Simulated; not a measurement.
Problem. The mean radii <r> (bohr) of the occupied orbitals of an atom or ion are listed with their occupations. All-electron calculation, scalar-relativistic Kohn-Sham, PBEsol, spin-polarised, spherical densities, finite nucleus; Fermi nuclear charge, rms radius of each element as measured or else 0.836 A^(1/3) + 0.57 fm. Program: a radial shooting solver on a logarithmic mesh with Libxc functionals.

orbital  occ.      <r>
1s          2  0.01434
2s          2  0.06023
2p          6  0.05563
3s          2   0.1553
3p          6   0.1588
3d         10   0.1442
4s          2   0.3379
4p          6   0.3626
4d         10   0.3774
4f         14   0.3787
5s          2   0.7141
5p          6   0.8044
5d         10   0.9602
6s          2    1.588
6p          6    1.920

Name the element and its charge. Open shells, if any, are filled with parallel spins first.

Solution. Z = 89, actinium, charge +3: Ac3+ in [Rn]. The 1s radius gives Z: for a bare nucleus <r> = (2 gamma + 1)/(2Z) with gamma = sqrt(1 - (Z/c)^2), 0.01416 bohr for Z = 89, and screening makes it slightly larger (0.01434 here). The occupations add up to 86, and the charge is Z minus that.

Timing: the run behind this took 0.26 s on one thread (processor not recorded).
